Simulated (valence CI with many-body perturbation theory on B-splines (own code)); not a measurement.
Mc84+: E2, M1 decay

Level of theory: configuration interaction combined with many-body perturbation theory (CI+MBPT): three valence electrons over a frozen Dirac-Fock core [Ar] 3d10, a basis of 11 s, 11 p, 9 d, 7 f, 5 g, 2 h, 1 i functions for each j, with the one-electron correlation potential Σ1, the two-electron term Σ2, the three-electron term Σ3, Breit, model QED; selected CI, second order for the rest (own B-spline code, finite nucleus).

The last digits are not significant, and no measured levels were compared; by estimate large intervals hold to a few tenths of a per cent, small ones and those within an open d or f shell to about a per cent. The start configuration was taken from a lighter ion of the sequence.

Lines 1 to 16 of 16 in falling wavelength, among levels below 3219.2 eV, chosen from the decays that carry over 1 % of a level's rate. Wavelengths and rates use the calculated energies. Electric multipoles are in the length gauge, E1 and E2 with the static RPA response of the core. S is in atomic units (e²a₀⁴ for E2 and M2, e²a₀⁶ for E3), for M1 in squared Bohr magnetons. Weak lines are less certain than strong ones. Lines between different terms over intervals too small for the method are left out, as are lines whose strength nearly cancels.

Levels are named by their leading jj configuration (3d3/2^4 stands for four electrons in 3d with j = 3/2), which in mixed levels can hold well under half, so a name can repeat and another be missing. Letters in brackets count levels of one name in rising energy.

| λ vac (nm) | Upper | Lower | Type | A (s⁻¹) | S (a.u.) |
| --- | --- | --- | --- | --- | --- |
| 1.137 | (4s 4p3/2 4d5/2) J=9/2 | (4s 4p1/2 4d5/2) J=5/2 [b] | E2 | 1.84e+08 | 3.12e-04 |
| 1.126 | (4s 4p3/2 4d5/2) J=9/2 | (4s 4p1/2 4d5/2) J=7/2 | M1 | 5.41e+09 | 2.87e+00 |
| 1.126 | (4s 4p3/2 4d5/2) J=9/2 | (4s 4p1/2 4d5/2) J=7/2 | E2 | 9.51e+08 | 1.54e-03 |
| 1.112 | (4s 4p3/2 4d5/2) J=9/2 | (4s 4p1/2 4d5/2) J=5/2 [a] | E2 | 1.83e+09 | 2.78e-03 |
| 1.105 | (4s 4p1/2 4p3/2) J=5/2 | (4s 4p1/2^2) J=1/2 | E2 | 2.48e+09 | 2.19e-03 |
| 1.094 | (4s^2 4p3/2) J=3/2 | (4s^2 4p1/2) J=1/2 | M1 | 5.49e+09 | 1.07e+00 |
| 1.094 | (4s^2 4p3/2) J=3/2 | (4s^2 4p1/2) J=1/2 | E2 | 3.15e+09 | 1.77e-03 |
| 0.7540 | (4s 4p1/2 4d3/2) J=5/2 | (4s^2 4p1/2) J=1/2 | E2 | 1.58e+10 | 2.07e-03 |
| 0.7476 | (4p1/2^2 4d3/2) J=3/2 | (4s 4p1/2^2) J=1/2 | E2 | 2.47e+10 | 2.06e-03 |
| 0.6653 | (4s 4p1/2 4d5/2) J=5/2 [b] | (4s^2 4p1/2) J=1/2 | E2 | 4.30e+10 | 3.00e-03 |
| 0.6644 | (4s 4p1/2 4d5/2) J=3/2 | (4s^2 4p1/2) J=1/2 | E2 | 5.22e+10 | 2.41e-03 |
| 0.6637 | (4p1/2^2 4d5/2) J=5/2 | (4s 4p1/2^2) J=1/2 | E2 | 3.47e+10 | 2.39e-03 |
| 0.6620 | (4s 4p3/2 4d5/2) J=1/2 | (4s^2 4p3/2) J=3/2 | E2 | 5.06e+10 | 1.15e-03 |
| 0.6327 | (4s 4p1/2 4f5/2) J=5/2 [b] | (4s 4p1/2^2) J=1/2 | E2 | 4.36e+10 | 2.37e-03 |
| 0.6325 | (4s 4p1/2 4f5/2) J=3/2 | (4s 4p1/2^2) J=1/2 | E2 | 4.25e+10 | 1.54e-03 |
| 0.6309 | (4s^2 4f5/2) J=5/2 | (4s^2 4p1/2) J=1/2 | E2 | 4.23e+10 | 2.26e-03 |

Timing: the calculation behind this took 5.2 min of wall time on one thread of AMD EPYC 7R43 (Zen 3). The host was shared with other jobs, which can slow a run.
